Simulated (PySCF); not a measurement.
# Electron correlation in U (uranium, neutral)

Starting occupation: [Rn] 5f3 6d1 7s2, 5f5/2 with m_j = +1/2, +3/2, +5/2, 6d3/2 with m_j = +3/2. Calculation: PySCF 2.14, in dyall-v2z (26s23p17d12f2g, 282 functions); X2C-1e with screened-nucleus spin-orbit coupling, Gaussian nucleus. Frozen: [Kr] 4d10 4f14; 32 electrons correlated; the 180 highest virtual spinors left out.

MP2 pair energies summed by pair of shells (mhartree):

| pair | energy | share (%) |
| --- | --- | --- |
| 5d-5d | -240.93 | 21.6 |
| 5d-6p | -152.00 | 13.6 |
| 5d-5f | -108.19 | 9.7 |
| 6p-6p | -92.86 | 8.3 |
| 5d-5p | -91.19 | 8.2 |
| 5f-6p | -85.04 | 7.6 |
| 5d-6s | -47.65 | 4.3 |
| 6p-7s | -36.59 | 3.3 |
| 6p-6s | -31.30 | 2.8 |
| 5p-5p | -28.38 | 2.5 |
| 6d-6p | -20.32 | 1.8 |
| 5d-5s | -19.91 | 1.8 |
| 5p-6p | -19.67 | 1.8 |
| 5f-6s | -15.16 | 1.4 |
| 5f-5p | -13.71 | 1.2 |
| 5f-5f | -13.23 | 1.2 |
| 5p-5s | -13.02 | 1.2 |
| 5f-7s | -12.67 | 1.1 |
| 5p-6s | -11.60 | 1.0 |
| 5d-7s | -11.52 | 1.0 |
| 5d-6d | -7.78 | 0.7 |
| 7s-7s | -7.51 | 0.7 |
| 5f-6d | -7.11 | 0.6 |
| 6d-7s | -6.39 | 0.6 |
| 6s-6s | -5.21 | 0.5 |
| 5s-6p | -2.79 | 0.3 |
| 6s-7s | -2.65 | 0.2 |
| 5s-5s | -2.63 | 0.2 |
| 5f-5s | -2.51 | 0.2 |
| 6d-6s | -2.33 | 0.2 |

Total MP2 correlation energy: -1115.8 mhartree.

The GHF reference relaxed away from the jj start to a determinant that is no pure jj level (⟨S²⟩ = 8.05, ⟨J²⟩ = 43.53); the energies belong to that determinant.

This basis was not built for core-valence correlation, so the inner-shell part is incomplete.

Run time: the PySCF run behind this took 8.3 s on 8 threads of Intel Xeon 6975P-C. The host was shared with other jobs, which can slow a run. Work shared with other runs, such as the integrals, isn't counted.
